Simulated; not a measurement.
A set of 12 reactions (atomization), with CCSD(T)/CBS values in kJ/mol:

```
                                              reaction      ΔE
  `CSB1O[SiH]1N` → B• + C• + 6 H• + N• + O• + S• + Si•  4526.0
            `O=C[SiH](O)CO` → 2 C• + 6 H• + 3 O• + Si•  4681.6
                                   `C=C` → 2 C• + 4 H•  2352.8
           `BC([SiH3])Br` → B• + Br• + C• + 6 H• + Si•  3213.2
`[F][SnH]([F])[O]C(F)(F)F` → C• + 5 F• + H• + O• + Sn•  3390.2
               `[CH3][Ge][Br]` → Br• + C• + Ge• + 3 H•  1939.1
    `[CH2]1O[SiH2][AlH]1` → Al• + C• + 5 H• + O• + Si•  2944.1
`[F][GeH]([AlH2])[SiH3]` → Al• + F• + Ge• + 6 H• + Si•  2760.8
            `[CH3][AlH][C]#N` → Al• + 2 C• + 4 H• + N•  3078.5
    `C=[CH][Al]([Cl])[Cl]` → Al• + 2 C• + 2 Cl• + 3 H•  3069.1
           `O=[C]1[O][GeH2]1` → C• + Ge• + 2 H• + 2 O•  2217.4
     `[SiH3]C1=C=CN1[SiH3]` → 3 C• + 7 H• + N• + 2 Si•  4484.0
```

Computed with an electronic-structure code on PBE0-D4/def2-TZVP structures; ΔE is electronic, products minus reactants. CCSD(T)/CBS is the MP2 limit (def2-TZVPP, def2-QZVPP) plus CCSD(T) − MP2 in def2-TZVPP, frozen cores. Small cases extrapolate CCSD(T) itself. DFT in def2-TZVPP. B3LYP here is the variant with VWN-RPA as its local correlation; programs differ in this. No spin–orbit coupling; open shells (•) take unrestricted orbitals. Spin–orbit coupling would lower the free atoms: a little for Al, B, C, Cl, F, O, S, Si; clearly for Br, Ge; strongly for Sn. def2 core potentials past Kr. Bonds to Br, Ge, Sn are less sure, by a few kJ/mol each and by 10 to 20 or more in all where they break to atoms, as the def2 sets lack core-valence functions. Scalar relativity is left out up to krypton. Each species was taken in one conformer, which may not be the lowest.

Give the mean, mean absolute and largest difference (level minus CCSD(T)/CBS, kJ/mol) for: PBE-D4, r2SCAN-D4, PBE0-D4, B3LYP-D4, ωB97M-V, B2PLYP, HF/def2-TZVPP, SCS-MP2/def2-TZVPP, CCSD/def2-TZVPP, CCSD(T)/def2-TZVPP, HF/def2-QZVPP, HF/CBS(def2), MP2/CBS(def2), CCSD/CBS(def2). (Estimate.)

Computed: 
```
             level    mean  mean absolute  largest
            PBE-D4    65.9           73.7    137.1
         r2SCAN-D4    10.5           13.2     37.9
           PBE0-D4    -9.3           20.2    -65.5
          B3LYP-D4   -13.4           19.4    -80.3
           ωB97M-V     1.8           14.1     36.9
            B2PLYP   -42.3           42.3    -86.7
     HF/def2-TZVPP  -942.7          942.7  -1454.8
SCS-MP2/def2-TZVPP   -47.8           47.8    -65.5
   CCSD/def2-TZVPP  -151.6          151.6   -245.7
CCSD(T)/def2-TZVPP   -92.3           92.3   -140.1
     HF/def2-QZVPP  -936.9          936.9  -1445.0
      HF/CBS(def2)  -936.1          936.1  -1443.5
     MP2/CBS(def2)    68.6           70.7    174.1
    CCSD/CBS(def2)   -60.0           60.0   -107.1
```

The largest T1 diagnostic in the set is 0.019, for `O=[C]1[O][GeH2]1` (customary mark 0.02).

CCSD(T)/CBS is a level of theory with its own doubt, and the functionals carry their triple-zeta basis error, so these figures describe this set and don't rank the functionals.

Wall times of runs on species here (6 to 13 atoms): PBE-D4/def2-TZVPP single point (12 runs), 0.65 to 7 s each on 2 to 4 threads, plus one NVIDIA H100 GPU for one of the runs; r2SCAN-D4/def2-TZVPP single point (12 runs), 1.1 to 11 s each on 2 to 4 threads, plus one NVIDIA H100 GPU for one of the runs; CCSD(T)/def2-QZVPP single point (2 runs), 7 s each on one NVIDIA H100 GPU, with 2 threads; wB97M-V/def2-TZVPP single point (12 runs), 2 to 27 s each on 2 to 4 threads, plus one NVIDIA H100 GPU for one of the runs; PBE0-D4/def2-TZVP relaxation (12 runs), 2.9 s to 3.4 min each on 2 to 4 threads, plus one NVIDIA H100 GPU for one of the runs; PBE0-D4/def2-TZVP vibrational analysis (8 runs), 12 s to 4.3 min each on 2 to 4 threads. They ran on various AMD EPYC, Arm Neoverse and Intel Xeon processors (where recorded). Some hosts and some GPUs were shared with other jobs. The program was a development build.
